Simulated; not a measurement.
Values are calculated unless marked as measured or tabulated.
Dispersion coefficients C6 (hartree bohr^6) between ground-configuration atoms and ions, from the Casimir-Polder integral (3/pi) of alpha_A(iw) alpha_B(iw). Level of theory: scalar-relativistic Kohn-Sham, LB94 model potential, spin-polarised, spherical densities, finite nucleus; open shells are filled with parallel spins first (spin-orbit coupling, left out, can overturn this in heavy ions); Fermi nuclear charge, rms radius of each element as measured or else 0.836 A^(1/3) + 0.57 fm (a radial shooting solver on a logarithmic mesh with Libxc functionals). Response by self-consistent Sternheimer equations with the Hartree and adiabatic LDA kernel, the relativistic mass of each level held fixed and spin-orbit coupling left out. For heavy and open-shell atoms this level of theory can miss by tens of per cent.

\begin{tabular}{lrrrrrrrr}
C6 & Fm+ & Pa & Te & Sr2+ & Sm3+ & Li & Fe+ & Pr \\ \hline
Fm+ & 294.5 &  &  &  &  &  &  &  \\
Pa & 729.6 & 1949 &  &  &  &  &  &  \\
Te & 336.1 & 827.7 & 390.2 &  &  &  &  &  \\
Sr2+ & 84.71 & 184.1 & 97.32 & 29.62 &  &  &  &  \\
Sm3+ & 91.67 & 196.0 & 104.4 & 32.57 & 36.09 &  &  &  \\
Li & 454.6 & 1364 & 495.1 & 91.59 & 96.11 & 1188 &  &  \\
Fe+ & 163.3 & 409.3 & 187.4 & 45.92 & 49.40 & 256.1 & 90.96 &  \\
Pr & 777.4 & 2153 & 871.4 & 183.7 & 194.9 & 1612 & 436.9 & 2429 \\
\end{tabular}

Static polarisabilities (bohr^3): Fm+ ([Rn] 5f12 7s1) 35.93, Pa ([Rn] 5f2 6d1 7s2) 121.9, Te ([Kr] 4d10 5s2 5p4) 36.63, Sr2+ ([Kr]) 5.947, Sm3+ ([Xe] 4f5) 6.218, Li ([He] 2s1) 149.9, Fe+ ([Ar] 3d6 4s1) 20.01, Pr ([Xe] 4f3 6s2) 157.3. The combination rule 2 Ca Cb / ((alpha_b/alpha_a) Ca + (alpha_a/alpha_b) Cb) gives 173.7 for Pr-Sm3+, against 194.9 from the integral.

Cost: 8 timed runs behind this needed 0.12 to 2 s of wall time each (median 1.2 s), on one thread (processor not recorded).
